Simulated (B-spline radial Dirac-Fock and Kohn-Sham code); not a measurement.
Level of theory: ΔSCF Dirac-Fock with Breit, self-energy and vacuum polarisation, finite nucleus, configuration average; a radial finite-basis atomic code. Free atoms and ions in their tabulated ground configurations, energies from the vacuum level.

Question: Order these levels by binding energy, lowest first.
A. Te 4s
B. Ds 5d3/2
C. Ho⁺ 4d3/2
D. Rn 4f5/2
E. Mo⁶⁺ 4s
F. Es⁷⁺ 6p1/2

Answer: F (135.8 eV), E (159.1 eV), C (184.2 eV), A (187.3 eV), D (236.4 eV), B (279.5 eV).

Values without a named source are computed, but for edge energies of neutral atoms, which are taken from tables.
